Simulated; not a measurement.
`[Cl][Zn][N]1C=C1` + HCl → `[Cl][Zn][Cl]` + `C1=CN1` at 298.15 K and 1 bar (ligand exchange at a Zn–N bond).

Gas-phase electronic energies from the program, PBE0-D4/def2-TZVP geometries. CCSD(T)/CBS is the MP2 limit (def2-TZVPP, def2-QZVPP) plus CCSD(T) − MP2 in def2-TZVPP, frozen cores. This one scheme is used for every species. Scalar relativity is left out up to krypton. One conformer a species, not always the lowest.

| species | CCSD(T)/CBS energy (Eh) | H − E (kJ/mol) | S (J/(mol·K)) |
| --- | --- | --- | --- |
| `[Cl][Zn][N]1C=C1` | -2370.07857 | 108.3 | 346.1 |
| HCl | -460.38127 | 26.6 | 186.8 |
| `[Cl][Zn][Cl]` | -2698.04832 | 20.4 | 276.7 |
| `C1=CN1` | -132.46664 | 127.0 | 248.9 |

H − E and S are ideal-gas, rigid-rotor, harmonic terms from PBE0-D4/def2-TZVP, for one conformer and one mirror image of each species. 1 Eh = 2625.50 kJ/mol, R = 8.31446 J/(mol·K).

By hand: ΔE, ΔH, ΔS and ΔG.

ΔE = (-2698.04832) + (-132.46664) − (-2370.07857) − (-460.38127) = -0.05512 Eh = -144.7 kJ/mol. Δ(H − E) = 20.4 + 127.0 − 108.3 − 26.6 = 12.5, so ΔH = -132.2 kJ/mol. ΔS = 276.7 + 248.9 − 346.1 − 186.8 = -7.3 J/(mol·K). ΔG = -132.2 − 298.15 × (-7.3)/1000 = -130.0 kJ/mol.

By hand: the equilibrium constant, and the temperature at which ΔG would vanish if ΔH and ΔS stayed fixed.

log₁₀ K = −ΔG/(RT ln 10) = 22.8. ΔG = 0 at ΔH/ΔS = 18110 K, far beyond where these terms or the molecules hold.

The number of gas molecules stays the same, so ΔS is small and ΔH decides. A doubt of 5 kJ/mol in ΔE shifts log₁₀ K by 0.9 here. Other conformers and mirror images would add mixing entropy, several J/(mol·K) or more a flexible species. These are equilibria of isolated gas molecules and say nothing of rates. Largest T1 diagnostic: 0.018 (customary marks: 0.02 for closed shells, 0.045 for open ones).

Wall times of runs on species here (2 to 7 atoms): CCSD(T)/def2-QZVPP single point, 0.95 s on 2 threads; PBE0-D4/def2-TZVPP single point (4 runs), 0.2 to 2.3 s each on 2 to 4 threads; CCSD(T)/def2-TZVPP single point (2 runs), 0.25 to 6.5 s each on 2 threads; MP2/def2-QZVPP single point, 4.4 s on 2 threads; PBE0-D4/def2-TZVP relaxation (4 runs), 0.65 to 33 s each on 2 to 4 threads; PBE0-D4/def2-TZVP vibrational analysis (4 runs), 1.5 to 88 s each on 2 to 4 threads. The processor was Arm Neoverse V2 (where recorded). Some hosts were shared, so the times are rough. The program was a development build.
